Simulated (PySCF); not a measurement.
Predicted microwave data (PBE0-D3(BJ)/def2-SVP geometry optimisation, gas phase in PySCF) for one isomer of C5H6F2:

```
Rotational constants : A = 5111, B = 1708, C = 1612 MHz
Dipole components    : |μa| = 1.13 D, |μb| = 1.08 D, |μc| = 0.95 D
Inertial defect      : -81.12 u·Å²
κ                    : -0.94
```

Problem. Which structure is it? (One computed conformer of each.)
A. `[CH2:1]=[C:2]=[CH:3][C:4]([CH3:5])([F:6])[F:7]` with C2–C3–C4–C5 115°
B. `[CH2:1]=[CH:2][C@@H:3]1[CH2:4][C:5]1([F:6])[F:7]` with C1–C2–C3–C4 -142°
C. `[F:1][CH:2]([F:3])[C@H:4]1[CH:5]=[CH:6][CH2:7]1` with F1–C2–C4–C5 -172°
D. `[F:1][CH2:2][C@@:3]12[CH2:4][C@@H:5]1[C@@H:6]2[F:7]` with F1–C2–C3–C4 -132°
E. `[CH2:1]=[C:2]([F:3])/[C:4]([F:5])=[CH:6]\[CH3:7]` with C1–C2–C4–F5 0°

Solution. B. It is C=C[C@@H]1CC1(F)F, a near-prolate asymmetric top, point group C1. The candidates at the same level (rigid rotor, commonest isotopes):

```json
{"SMILES": "C=C[C@@H]1CC1(F)F", "A (MHz)": "5111", "B (MHz)": "1708", "C (MHz)": "1612", "μa (D)": "1.13", "μb (D)": "1.08", "μc (D)": "0.95", "Δ (u·Å²)": "-81.12", "point group": "C1", "rotor": "near-prolate asymmetric top"}
{"SMILES": "C=C=CC(C)(F)F", "A (MHz)": "4978", "B (MHz)": "1634", "C (MHz)": "1629", "μa (D)": "0.84", "μb (D)": "0.03", "μc (D)": "1.95", "Δ (u·Å²)": "-100.55", "point group": "C1", "rotor": "–"}
{"SMILES": "C=C(F)/C(F)=C\\C", "A (MHz)": "3539", "B (MHz)": "2416", "C (MHz)": "1449", "μa (D)": "0.67", "μb (D)": "0.18", "μc (D)": "0.00", "Δ (u·Å²)": "-3.14", "point group": "Cs", "rotor": "asymmetric top"}
{"SMILES": "FC[C@@]12C[C@@H]1[C@@H]2F", "A (MHz)": "4686", "B (MHz)": "1989", "C (MHz)": "1670", "μa (D)": "1.22", "μb (D)": "1.65", "μc (D)": "0.08", "Δ (u·Å²)": "-59.38", "point group": "C1", "rotor": "asymmetric top"}
{"SMILES": "FC(F)[C@H]1C=CC1", "A (MHz)": "5388", "B (MHz)": "1981", "C (MHz)": "1551", "μa (D)": "2.12", "μb (D)": "0.19", "μc (D)": "0.45", "Δ (u·Å²)": "-23.00", "point group": "C1", "rotor": "asymmetric top"}
```

`FC(F)[C@H]1C=CC1` has B 16 % too high; `C=C=CC(C)(F)F` has B 4 % too low; `C=C(F)/C(F)=C\C` has B 41 % too high; `FC[C@@]12C[C@@H]1[C@@H]2F` has B 16 % too high. No structure here is proved a minimum.

Time and hardware: 5 timed runs behind this (PBE0-D3(BJ)/def2-SVP geometry optimisation; inputs of 13 atoms) took 39 s to 2 min of wall time each (median 55 s), on one thread of various Arm Neoverse processors. The hosts were shared, so the times are rough.
